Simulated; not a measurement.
Results at the PBE0-D4/def2-TZVP geometry: HOMO energy (ωB97M-V/def2-TZVPP) -8.49 eV; HOMO energy (PBE0/def2-TZVPP) -6.20 eV; LUMO energy (B3LYP/def2-TZVPP) -1.14 eV.

Each molecule was computed in one conformer, which needn't be the lowest.

(1) Which molecule gave them?
A. `O[BH][GaH][GeH3]`
B. `[OH][GeH2][C]1=CN1`
C. `[CH2]1[O][AlH][GeH2]1`
D. `NC#C[O][GeH3]`

Results:

(1) B. The others give `O[BH][GaH][GeH3]`: -8.87, -6.87, -2.14; `[CH2]1[O][AlH][GeH2]1`: -9.01, -7.02, -1.64; `NC#C[O][GeH3]`: -7.96, -5.76, -0.46.

B3LYP here is the variant with VWN-RPA as its local correlation; programs differ in this.

Wall-clock time of a run on species here: PBE0-D4/def2-TZVP vibrational analysis, 60 s. It ran on 4 threads of AMD EPYC 9B45. Shared host; development build.
